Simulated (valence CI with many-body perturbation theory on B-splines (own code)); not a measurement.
Ts LXXXVI: fill in the table

Calculated by configuration interaction combined with many-body perturbation theory (CI+MBPT): four valence electrons over a frozen Dirac-Fock core [Ar] 3d10, radial functions for each j: 11 s, 11 p, 9 d, 7 f, 5 g, 2 h, 1 i, with the one-electron correlation potential Σ1 (screened to all orders), the two-electron term Σ2, the three-electron term Σ3, Breit, model QED; selected single and double excitations, second order for the rest (own B-spline code, finite nucleus).

The last digits are not significant, and no measured levels were compared; by estimate large intervals hold to a few tenths of a per cent, small ones and those within an open d or f shell to about a per cent. The start configuration was taken from a lighter ion of the sequence.

| Level | E (eV) |
| --- | --- |
| (4s^2 4p1/2^2) J=0 | 0.0 |
| (4s^2 4p1/2 4p3/2) J=1 | 1241.6 |
| (4s^2 4p1/2 4p3/2) J=2 | 1248.5 |
| (4s 4p1/2^2 4p3/2) J=2 | ? |
| (4s 4p1/2^2 4p3/2) J=1 | 1488.0 |
| (4s^2 4p1/2 4d3/2) J=2 | ? |
| (4s^2 4p1/2 4d3/2) J=1 | ? |
| (4s 4p1/2^2 4d3/2) J=1 | ? |
| (4s^2 4p1/2 4d5/2) J=2 | ? |
| (4s 4p1/2^2 4d3/2) J=2 | 1788.1 |
| (4s^2 4p1/2 4d5/2) J=3 | 1789.9 |
| (4s 4p1/2^2 4d5/2) J=3 | 2006.0 |
| (4s 4p1/2^2 4d5/2) J=2 | 2021.1 |
| (4s^2 4p1/2 4f5/2) J=3 | 2113.7 |
| (4s^2 4p1/2 4f5/2) J=2 | 2127.5 |
| (4s^2 4p1/2 4f7/2) J=3 | 2190.8 |
| (4s^2 4p1/2 4f7/2) J=4 | 2191.9 |
| (4s 4p1/2^2 4f5/2) J=2 | ? |
| (4s 4p1/2^2 4f5/2) J=3 | 2341.7 |
| (4s 4p1/2^2 4f7/2) J=4 | 2411.3 |

Levels are named by their leading jj configuration (3d3/2^4 stands for four electrons in 3d with j = 3/2), which in mixed levels can hold well under half, so a name can repeat and another be missing.

Task: The levels stand in rising order. What does the calculation give for the missing energies?

Result: (4s 4p1/2^2 4p3/2) J=2 1462.6; (4s^2 4p1/2 4d3/2) J=2 1556.3; (4s^2 4p1/2 4d3/2) J=1 1593.3; (4s 4p1/2^2 4d3/2) J=1 1779.9; (4s^2 4p1/2 4d5/2) J=2 1787.1; (4s 4p1/2^2 4f5/2) J=2 2338.0.

The calculation behind this needed 4.7 min on one thread of AMD EPYC 7R43 (Zen 3). The host was shared, so the time is rough.
